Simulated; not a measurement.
Values are calculated unless marked as measured or tabulated.
Kinetic energies: the exact non-interacting value of the Kohn-Sham orbitals and orbital-free approximations, in hartree. Species: H 1s1; Pb2+ [Hg]; Cn [Rn] 5f14 6d10 7s2; Sr [Kr] 5s2. Level of theory: non-relativistic Kohn-Sham, r2SCAN, spin-polarised, spherical densities, point nucleus; meta-GGA in the generalised Kohn-Sham scheme (a radial shooting solver on a logarithmic mesh with Libxc functionals). Every spin shell is full or empty, so the densities are truly spherical. Functionals are evaluated on that one density, not self-consistently.

functional             H     Pb2+       Cn       Sr
exact           0.500173  19523.1  40936.9  3131.71
Thomas-Fermi     0.45696    18631    39247   2951.7
von Weizsacker   0.50017   6857.3    12939   1426.4
TF + vW/5        0.55700    20003    41835   3237.0
Perdew 92        0.51265    19394    40688   3110.5
Thakkar          0.51125    19372    40586   3117.1
LKT              0.81116    22605    46686   3800.9
PG1              0.77425    21925    45404   3660.0
DePristo-Kress   0.51279    19487    40858   3130.2

Time and hardware: 4 timed runs behind this took 0.1 to 0.54 s of wall time each, on one thread (processor not recorded).
